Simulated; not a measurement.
Cm XXXIV, configuration [Kr] 4d10 4f14 5s2 5p1. Calculated with a radial shooting solver on a logarithmic mesh with Libxc functionals: scalar-relativistic Kohn-Sham, exchange-only LDA, spin-polarised, spherical densities, point nucleus; open shells are filled with parallel spins first (spin-orbit coupling, left out, can overturn this in heavy ions).

Unscreened Slater integrals over Kohn-Sham orbitals (cm^-1). They are taken over the spin-up orbitals.

F0(5p,5p): 319750
F2(5p,5p): 171730
F0(5p,5s): 332140
G1(5p,5s): 220040
F0(5p,4f): 389380
F2(5p,4f): 130580
G2(5p,4f): 39489
G4(5p,4f): 37423
F0(5p,4d): 386870
F2(5p,4d): 134470
G1(5p,4d): 38195
G3(5p,4d): 39191
F0(5s,5s): 347040
F0(5s,4f): 415180
G3(5s,4f): 48520
F0(5s,4d): 412260
G2(5s,4d): 50600
F0(4f,4f): 629460
F2(4f,4f): 329470
F4(4f,4f): 213950
F6(4f,4f): 156180
F0(4f,4d): 609220
F2(4f,4d): 303760
F4(4f,4d): 197150
G1(4f,4d): 325300
G3(4f,4d): 219330
G5(4f,4d): 159590
F0(4d,4d): 599680
F2(4d,4d): 305890
F4(4d,4d): 207050

Derived for the open shells (J is the average intra-shell exchange parameter used in DFT+U). 5p: J = F2/5 = 34350 cm^-1.

The run behind this took 0.34 s on one thread (processor not recorded).
